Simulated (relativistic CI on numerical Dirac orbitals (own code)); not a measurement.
## Bh81+: q coefficients and field-shift factors

Method of calculation: Dirac-Coulomb-Breit CI, separate exchange-only KLI orbitals for each configuration, derivatives by finite differences, unscaled Slater integrals, QED left out (own radial code, finite nucleus).

Configuration list (outside the closed core [Ne]): 3s²3p⁶3d⁸, 3s²3p⁵3d⁹, 3s²3p⁴3d¹⁰, 3s3p⁶3d⁹, 3p⁶3d¹⁰, 3s3p⁵3d¹⁰, 3s²3p⁶3d⁷4s, 3s²3p⁶3d⁷4p. Levels of other configurations are missing.

With x = (α/α₀)² − 1 an excitation energy changes as ω = ω₀ + qx; K = 2q/ω₀ is the relative enhancement. Terms are leading LS components, so labels can repeat. The field-shift factor is F = δν/δ⟨r²⟩ for the transition from the lowest level.

Lowest level 3s²3p⁶3d⁸ ³F4.

| Level | ω₀ (cm⁻¹) | q (cm⁻¹) | F (GHz/fm²) |
| --- | --- | --- | --- |
| 3s²3p⁶3d⁸ ¹D2 | 125077 | 20480 | 3.14 |
| 3s²3p⁶3d⁸ ¹S0 | 409575 | 56570 | 20.3 |
| 3s²3p⁶3d⁸ ³F3 | 3100895 | 3.276e+06 | 625 |
| 3s²3p⁶3d⁸ ³P2 | 3229781 | 3.284e+06 | 627 |
| 3s²3p⁶3d⁸ ¹G4 | 3275522 | 3.254e+06 | 630 |
| 3s²3p⁶3d⁸ ³P1 | 3311564 | 3.312e+06 | 634 |
| 3s²3p⁶3d⁸ ³F2 | 6295347 | 6.557e+06 | 1250 |
| 3s²3p⁶3d⁸ ³P0 | 6623952 | 6.597e+06 | 1270 |
| 3s²3p⁵3d⁹ ³F°4 | 7990665 | 3.774e+06 | 1190 |
| 3s²3p⁵3d⁹ ¹D°2 | 8128959 | 3.799e+06 | 1190 |
| 3s²3p⁵3d⁹ ³D°3 | 8339045 | 3.813e+06 | 1210 |
| 3s²3p⁵3d⁹ ¹P°1 | 8487446 | 3.838e+06 | 1160 |
| 3s²3p⁵3d⁹ ³D°2 | 11288652 | 7.063e+06 | 1830 |
| 3s²3p⁵3d⁹ ³F°3 | 11403460 | 7.056e+06 | 1810 |
| 3s²3p⁵3d⁹ ³P°0 | 11404193 | 7.094e+06 | 1820 |
| 3s²3p⁵3d⁹ ³P°1 | 11409893 | 7.073e+06 | 1820 |
| 3s²3p⁴3d¹⁰ ³P2 | 16409931 | 7.593e+06 | 2330 |
| 3s²3p⁴3d¹⁰ ¹S0 | 16687230 | 7.616e+06 | 2350 |
| 3s²3p⁵3d⁹ ³P°2 | 25365604 | 3.236e+07 | -36200 |
| 3s²3p⁵3d⁹ ³F°3 | 25435728 | 3.234e+07 | -36200 |
| 3s²3p⁵3d⁹ ³F°2 | 28242289 | 3.555e+07 | -35500 |
| 3s²3p⁵3d⁹ ³D°1 | 28715578 | 3.573e+07 | -35800 |
| 3s3p⁶3d⁹ ³D3 | 28951430 | 3.329e+07 | -201000 |

At this charge energies of transitions that change n are usually good to better than 1 %, and those within a shell (Δn = 0) to a few per cent.

Q: Which transition from the lowest level has the largest |K|?

A: 3s²3p⁵3d⁹ ³P°2 at 25365604 cm⁻¹, K = 2.55.
